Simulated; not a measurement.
Reactions of `BCB`.

Program: an electronic-structure code. Geometries: PBE0-D4/def2-TZVP. ΔE: electronic, gas phase. CCSD(T)/CBS adds triple-zeta CCSD(T) − MP2 to the extrapolated MP2 energy (def2 sets, frozen cores). This one scheme is used for every species. Functionals use def2-TZVPP. For Se outer-core shells are correlated without core-valence functions, which leaves a few kJ/mol of doubt a bond. Scalar relativity is left out up to krypton. Each species was taken in one conformer, which may not be the lowest.

| reaction | CCSD(T)/CBS(def2) (kcal/mol) |
| --- | --- |
| `BCB` + `CC=S` → `BCC(C)=S` + BH₃ | 9.9 |
| `BCB` + `C1[SiH2][Se]1` → `BC1[SiH2][Se]1` + `BC` | -5.7 |
| `BCB` + `O[SiH3]` → `BO[SiH3]` + `BC` | ? |
| `BCB` + `CCCO` → `BOCCC` + `BC` | -32.1 |
| `BCB` + `N=C(N)F` → `BNC(=N)F` + `BC` | -25.6 |

(1) Fill in the missing values. (Estimate.)

Largest T1 diagnostic: 0.016, for `CC=S`.

## Answers

(1) The calculation gave: `BCB` + `O[SiH3]` → `BO[SiH3]` + `BC`: -28.9 kcal/mol.

Wall-clock times of runs on species here: PBE0-D4/def2-TZVP vibrational analysis (10 runs), 3.5 s to 2.4 min each. They ran on 2 to 4 threads of Arm Neoverse V1 or Arm Neoverse V2 (where recorded). Some shared hosts; development build.
